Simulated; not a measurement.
Input (PBE0/def2-TZVPD):

Input:
```yaml
crystal:
  periodic: [false, false, false]
  atoms:
    - {symbol: B, position_ang: [-0.96835656, 0.06020399, -0.08290159]}
    - {symbol: N, position_ang: [0.62979045, -0.10333295, -0.00929991]}
    - {symbol: H, position_ang: [-1.26015208, 1.19350843, -0.42878227]}
    - {symbol: H, position_ang: [-1.46944059, -0.21032217, 0.99639791]}
    - {symbol: H, position_ang: [0.81895399, -1.07746645, 0.19117144]}
    - {symbol: H, position_ang: [1.35798315, 0.47421006, 0.66652686]}
    - {symbol: H, position_ang: [0.98590517, 0.04238085, -0.94570660]}
basis:
  gaussian:
    orbitals: def2-TZVPD
hamiltonian:
  xc: {name: PBE0}
total_charge: -1
output: {forces: true}
```

Output:

```
Functional definition: PBE0
integrals: 0.02 GiB planned
599 factors; their error is unknown
mean field: 0.32 GiB planned
mean field evaluation 1: about -2238.7181 eV, gradient 3.0e1 eV
mean field evaluation 2: about -2229.0250 eV, gradient 5.3e1 eV
mean field evaluation 4: about -2243.1625 eV, gradient 3.0e0 eV
mean field evaluation 8: about -2243.1940 eV, gradient 3.8e-2 eV
mean field evaluation 16: about -2243.1828 eV, gradient 1.8e-3 eV
mean field -2243.18282533 eV, -82.4354483470 hartree, gradient 4.7e-5 eV, S^2 0.000000; 0 other end points of the search recorded, 0 dependent functions left out
the calculation of the forces begins
reference -2243.18285034 eV, -82.4354492661 hartree; 9, 9 occupied and 110, 110 virtual orbitals, 599 factors
Total energy: -2243.18285034 eV, -82.4354492661 hartree
Atom 0 at    -0.968357     0.060204    -0.082902 Å, force     0.464861     0.429165     0.491001 eV/Å
Atom 1 at     0.629790    -0.103333    -0.009300 Å, force     0.178795     0.118624     0.143103 eV/Å
Atom 2 at    -1.260152     1.193508    -0.428782 Å, force    -0.020946    -0.185220    -0.077720 eV/Å
Atom 3 at    -1.469441    -0.210322     0.996398 Å, force    -0.005051    -0.078598    -0.185964 eV/Å
Atom 4 at     0.818954    -1.077466     0.191171 Å, force     0.037902     0.005880     0.009875 eV/Å
Atom 5 at     1.357983     0.474210     0.666527 Å, force    -0.693245    -0.294263    -0.391659 eV/Å
Atom 6 at     0.985905     0.042381    -0.945707 Å, force     0.037684     0.004413     0.011364 eV/Å
Dipole moment:     0.774088     0.247025     0.357000 e Å
```

It need not be the lowest isomer of its formula. Whether it binds its extra electron was not tested at this geometry.
